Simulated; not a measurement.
Mo(C6H5F)(CO)3 (C9H5FMoO3), relaxed as a triplet with UKS PBE-D4/def2-SVP, starting from the PBE-D4/def2-SVP geometry of the neutral singlet. Force threshold 0.03 eV/Å.

In the def2 sets Mo takes a core potential; there is no spin–orbit coupling. The relaxation made no stability test and no search for a lower SCF solution. At PBE-D4/def2-SVP a singlet of charge 0 lies 2.33 eV below the triplet, each at its own geometry.

Start:

Cartesian coordinates in Å:
```
Mo -0.262 0.541 0.366
C -0.268 -1.804 0.088
F -0.964 -2.720 0.772
C -0.843 -1.247 -1.088
C -0.085 -0.272 -1.811
C 1.238 0.078 -1.406
C 1.761 -0.468 -0.196
C 1.029 -1.445 0.549
H -1.846 -1.559 -1.405
H -0.522 0.186 -2.709
H 1.817 0.815 -1.978
H 2.756 -0.161 0.157
H 1.431 -1.907 1.460
C -1.574 0.335 1.828
O -2.348 0.165 2.684
C -1.335 2.066 -0.281
O -1.962 2.959 -0.697
C 0.691 1.841 1.503
O 1.286 2.598 2.165
```

| step | energy (eV) | largest force component (eV/Å) | SCF passes |
| --- | --- | --- | --- |
| 1 | -20095.8988 | 1.545 | 78 |
| 2 | -20096.0943 | 0.797 | 40 |
| 3 | -20096.1318 | 0.308 | 34 |
| 4 | -20096.1530 | 0.353 | 35 |
| 5 | -20096.1744 | 0.539 | 41 |
| 6 | -20096.1929 | 0.662 | 41 |
| 7 | -20096.2353 | 0.551 | 41 |
| 8 | -20096.2689 | 0.633 | 34 |
| 9 | -20096.3063 | 0.757 | 38 |
| 10 | -20096.3663 | 0.504 | 31 |
| 11 | -20096.3860 | 0.538 | 30 |
| 13 | -20096.3992 | 0.086 | 32 |
| 15 | -20096.4028 | 0.070 | 31 |
| 17 | -20096.4054 | 0.100 | 30 |
| 19 | -20096.4078 | 0.165 | 31 |
| 21 | -20096.4104 | 0.107 | 31 |
| 23 | -20096.4121 | 0.161 | 32 |
| 25 | -20096.4136 | 0.156 | 31 |
| 27 | -20096.4148 | 0.045 | 27 |
| 29 | -20096.4152 | 0.031 | 32 |
| 30 | -20096.4153 | 0.008 | 28 |

Force components are those of the run's own axes.

End:

```csv
atom,x (Å),y (Å),z (Å)
Mo1,-0.627,0.506,0.458
C2,-0.396,-1.755,-0.117
F3,-1.234,-2.704,0.335
C4,-0.748,-1.005,-1.272
C5,0.219,-0.037,-1.747
C6,1.583,-0.083,-1.271
C7,1.891,-0.806,-0.131
C8,0.827,-1.503,0.573
H9,-1.679,-1.222,-1.814
H10,-0.036,0.577,-2.620
H11,2.351,0.519,-1.780
H12,2.905,-0.803,0.293
H13,1.020,-2.044,1.508
C14,-1.233,0.417,2.350
O15,-1.551,0.349,3.471
C16,-1.978,1.822,-0.127
O17,-2.768,2.598,-0.500
C18,0.443,2.106,1.031
O19,1.010,3.070,1.359
```

Bonds lost: Mo1–C7 (atoms count from 1).

The force fell under the threshold at step 28, but the optimiser went on. No frequencies were taken in this run, so the end may be a saddle point.

It took 88 s on 2 threads of AMD EPYC 7R13 on a shared host and a share (18 GiB) of an NVIDIA H100 80GB HBM3, peak host memory 0.92 GiB.
